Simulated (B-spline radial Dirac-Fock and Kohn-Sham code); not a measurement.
## Auger decay of the 4f5/2 hole in Cm⁵⁺

System: the Cm⁵⁺ ion, [Rn] 5f5, inside a Watson sphere of charge -5 and radius 2.7 Å (a model of the Madelung potential; inside it an electron's potential energy is raised by 26.7 eV).

These are calculated numbers from a B-spline atomic structure program; the model is independent-particle rates on relativistic LDA orbitals of the hole state (multipoles up to L = 3, Coulomb Auger matrix elements, transition energies from Dirac-Fock). Kinetic energies are configuration averages from the vacuum level; the two-hole energies are estimated from single-hole states.

```tsv
transition	kinetic energy (eV)	width (meV)	share (%)
N6-O1O6	36.08	28.0	7.1
N6-O3O4	52.53	38.8	9.8
N6-O2P1	63.14	6.55	1.7
N6-O3O5	65.24	31.5	8.0
N6-O2P3	106.2	6.74	1.7
N6-O2O6	111.8	27.4	6.9
N6-O2O7	113.2	5.55	1.4
N6-O4O5	178.1	11.2	2.8
N6-O3O6	184.8	43.6	11.0
N6-O4O6	300.0	39.7	10.0
N6-O4O7	300.8	5.53	1.4
N6-O5O6	310.5	58.5	14.8
N6-O6P1	380.9	5.53	1.4
N6-O6P3	423.5	7.97	2.0
N6-O6O6	430.4	10.6	2.7
N6-O6O7	432.0	17.5	4.4
```

The listed channels hold 87 % of the non-radiative rate. Summed by principal shells, of 0.395 eV in all: NOO 84.8 %, NOP 15.0 %, NPP 0.2 %.
